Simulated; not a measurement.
Trial structure: C3H12Si2 (intended: SMILES CCC([SiH3])[SiH3]), torsions set: C1-C2-C3-Si4 = -120 deg, H6-C1-C2-C3 = 60 deg, Si5-C3-Si4-H12 = 60 deg.

```xyz
17

C      0.4641     1.8204    -1.2697
C      0.3209     0.3198    -1.0121
C     -0.1379     0.0071     0.4233
Si     1.1445    -1.0469     1.2964
Si    -1.7726    -0.9212     0.4662
H      1.2107     2.2694    -0.5829
H     -0.5117     2.3200    -1.0932
H      0.7706     2.0062    -2.3210
H     -0.3899    -0.1152    -1.7489
H      1.3162    -0.1444    -1.1885
H     -0.2473     0.9494     1.0009
H      1.2741    -2.3379     0.6041
H      0.7308    -1.2745     2.6891
H      2.4406    -0.3527     1.2826
H     -2.8540    -0.0705    -0.0510
H     -1.6679    -2.1403    -0.3493
H     -2.0913    -1.2886     1.8540
```
Charge 0, spin multiplicity 1.

### Question
Where does a relaxation with PBE0/def2-TZVP, restricted take it?

### Answer
After 33 energy evaluations the energy has fallen by 3.61 kcal/mol and the intended bonds are there. The end point (C1): minimum. The set torsions now read -174, 57, 56°.

Final geometry:
```xyz
17

C     -0.0192     1.6245    -1.4702
C      0.6849     0.4328    -0.8401
C      0.1194     0.0182     0.5298
Si     1.1590    -1.3377     1.3156
Si    -1.6871    -0.5100     0.4695
H      0.0160     2.4951    -0.8095
H     -1.0714     1.4117    -1.6771
H      0.4524     1.9029    -2.4156
H      0.6330    -0.4215    -1.5250
H      1.7509     0.6655    -0.7350
H      0.1729     0.8723     1.2202
H      0.9852    -2.6202     0.5784
H      0.7677    -1.5522     2.7343
H      2.6016    -0.9682     1.2662
H     -2.6138     0.6415     0.2950
H     -1.8894    -1.4493    -0.6679
H     -2.0621    -1.2054     1.7312
```

Bonds are judged by distance (1.2 times the sum of covalent radii, 1.32 for bridging hydrogen, 1.5 where pieces are held stiffly; atoms across a flat four-ring of two O, N, S or halogen bridges, and doubly bridged s-block atoms, are not joined).
